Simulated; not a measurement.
Reaction (ligand exchange at a Ge–O bond): `B[O][GeH3]` + `CC#CS` → `CC#C[S][GeH3]` + `BO`

Computed with an electronic-structure code on PBE0-D4/def2-TZVP structures; ΔE is electronic, products minus reactants. CBS: MP2 limit from def2 TZ/QZ plus the TZ coupled-cluster correction, frozen cores. This one scheme is used for every species. DFT in def2-TZVPP. For Ge outer-core shells are correlated without core-valence functions, which leaves a few kJ/mol of doubt a bond. Scalar relativity is left out up to krypton. One conformer a species, not always the lowest.

`B[O][GeH3]`:

```xyz
8

B     0.648    0.601    1.302
O    -0.425    0.541    0.501
Ge   -0.575   -0.429   -1.004
H     1.646   -0.030    1.050
H     0.583    1.302    2.276
H    -0.869    0.575   -2.125
H    -1.754   -1.382   -0.776
H     0.747   -1.179   -1.224
```

`CC#CS`:

Cartesian coordinates in Å:
```
C -0.335 -0.489 1.366
C 0.045 0.089 0.094
C 0.356 0.564 -0.970
S 0.844 1.343 -2.376
H -0.391 0.286 2.134
H 0.384 -1.242 1.699
H -1.319 -0.961 1.301
H 0.416 0.410 -3.247
```

`CC#C[S][GeH3]`:

```xyz
11

C     1.384   -2.142   -0.218
C     0.263   -1.275    0.085
C    -0.672   -0.556    0.338
S    -2.006    0.396    0.711
Ge   -1.135    2.363    0.091
H     1.109   -2.902   -0.954
H     2.216   -1.565   -0.630
H     1.744   -2.652    0.679
H     0.114    2.639    0.937
H    -0.781    2.298   -1.400
H    -2.237    3.397    0.362
```

`BO`:

Z-matrix (Å, degrees):
```
B
O 1 1.348
H 1 1.196 2 116.8
H 1 1.202 2 120.7 3 -180.0
H 2 0.961 1 113.5 3 180.0
```

| level | ΔE (kJ/mol) |
| --- | --- |
| PBE0 | -33.9 |
| HF/def2-TZVPP | -14.1 |
| MP2/def2-TZVPP | -30.1 |
| CCSD/def2-TZVPP | -22.7 |

(1) What does CCSD(T)/CBS give? (An estimate is asked.)

Largest T1 diagnostic among the species: 0.014.

## Answers

(1) Computed: -28.4 kJ/mol. The listed levels differ from it by -5.5, 14.3, -1.7, 5.7 kJ/mol.

In def2-TZVPP, CCSD(T) changes the Hartree–Fock value by −10.9 kJ/mol (the triples alone add −2.3 kJ/mol) and MP2 changes it by −16.1 kJ/mol. The D4 term adds −4.3 kJ/mol with B3LYP and −2.5 kJ/mol with PBE0; it sums over pairs of atoms, weighted by their polarisabilities, and B3LYP, whose exchange is more repulsive, gets the larger term.

B3LYP here is the variant with VWN-RPA as its local correlation; programs differ in this.

CCSD(T)/CBS has its own doubt, a few kJ/mol and more with outer-core shells, so smaller differences from it don't rank the levels.

Wall-clock times of runs on species here (5 to 11 atoms): PBE0-D4/def2-TZVPP single point (4 runs), 0.65 to 3.1 s each on 2 to 4 threads; PBE0-D4/def2-TZVP relaxation (4 runs), 3.9 to 29 s each on 2 to 4 threads; CCSD(T)/def2-TZVPP single point (4 runs), 2.5 s to 3.6 min each on 2 to 4 threads; PBE0-D4/def2-TZVP vibrational analysis (3 runs), 13 to 94 s each on 2 threads. They ran on Arm Neoverse V1 or Arm Neoverse V2 (where recorded). Some hosts were shared with other jobs. The program was a development build.
